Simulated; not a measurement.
Consider the homolysis of the Se–Si bond: `C[SiH](N)[SeH]` → `[SeH]`• + `C[SiH]N`•.

Calculated with an electronic-structure code (gas phase, PBE0-D4/def2-TZVP geometries, no zero-point term in ΔE). CCSD(T)/CBS adds triple-zeta CCSD(T) − MP2 to the extrapolated MP2 energy (def2 sets, frozen cores). This one scheme is used for every species. Functionals use def2-TZVPP. Open shells (•) are unrestricted, without spin–orbit coupling. For Se outer-core shells are correlated without core-valence functions, which leaves a few kJ/mol of doubt a bond. Scalar relativity is left out up to krypton. One conformer a species, not always the lowest.

`C[SiH](N)[SeH]`:

Cartesian coordinates in Å:
```
C 0.368 1.296 0.673
Si -0.324 -0.285 -0.021
N 0.935 -1.443 -0.045
Se -1.011 -0.110 -2.198
H 1.208 1.648 0.072
H 0.709 1.153 1.703
H -0.399 2.074 0.678
H -1.548 -0.664 0.744
H 1.672 -1.423 0.641
H 0.801 -2.361 -0.433
H -2.410 0.115 -1.815
```

`[SeH]`•:

Cartesian coordinates in Å:
```
Se 0.078 -0.272 -0.679
H -0.078 0.272 0.679
```

`C[SiH]N`•:

```xyz
9

C    -0.164    1.202    0.605
Si    0.056    0.056   -0.864
N     0.415   -1.531   -0.276
H    -0.955    0.832    1.264
H    -0.432    2.205    0.267
H     0.759    1.282    1.185
H    -1.213   -0.075   -1.646
H     0.359   -2.313   -0.910
H     1.176   -1.659    0.374
```

(1) What is ΔE at CCSD(T)/CBS? (Estimate.)

(2) What do these levels give: r2SCAN-D4, r2SCAN, MP2/def2-TZVPP, SCS-MP2/def2-TZVPP, CCSD(T)/def2-TZVPP, MP2/CBS(def2)? (An estimate is asked.)

Largest T1 diagnostic among the species: 0.013.

Results:

(1) The program gave: +87.8 kcal/mol.

(2) Computed: r2SCAN-D4 82.2, r2SCAN 81.6, MP2/def2-TZVPP 88.0, SCS-MP2/def2-TZVPP 85.6, CCSD(T)/def2-TZVPP 83.9, MP2/CBS(def2) 91.9 kcal/mol.

In def2-TZVPP, CCSD(T) changes the Hartree–Fock value by +23.9 kcal/mol (the triples alone add +2.1 kcal/mol) and MP2 changes it by +28.0 kcal/mol; breaking electron pairs costs correlation energy, which Hartree–Fock lacks. The D4 term adds +3.6 kcal/mol with B3LYP and +2.0 kcal/mol with PBE0; it sums over pairs of atoms, weighted by their polarisabilities, and B3LYP, whose exchange is more repulsive, gets the larger term. From PBE to PBE0 (25 % exact exchange), in def2-TZVPP and without D4, ΔE moves by +0.8 kcal/mol.

B3LYP here is the variant with VWN-RPA as its local correlation; programs differ in this.

Wall times of runs on species here (2 to 11 atoms): PBE0-D4/def2-TZVPP single point (3 runs), 0.45 to 5.5 s each on 2 to 4 threads; r2SCAN-D4/def2-TZVPP single point (3 runs), 1.4 to 7.5 s each on 2 to 4 threads; CCSD(T)/def2-TZVPP single point (3 runs), 1.4 s to 2.7 min each on 2 to 4 threads, plus one NVIDIA H100 GPU for one of the runs; PBE0-D4/def2-TZVP relaxation (3 runs), 3.1 to 34 s each on 2 to 4 threads; PBE0-D4/def2-TZVP vibrational analysis (2 runs), 4.7 s to 2.4 min each on 2 threads. The processor was Arm Neoverse V2 (where recorded). Some hosts and some GPUs were shared, so the times are rough. The program was a development build.
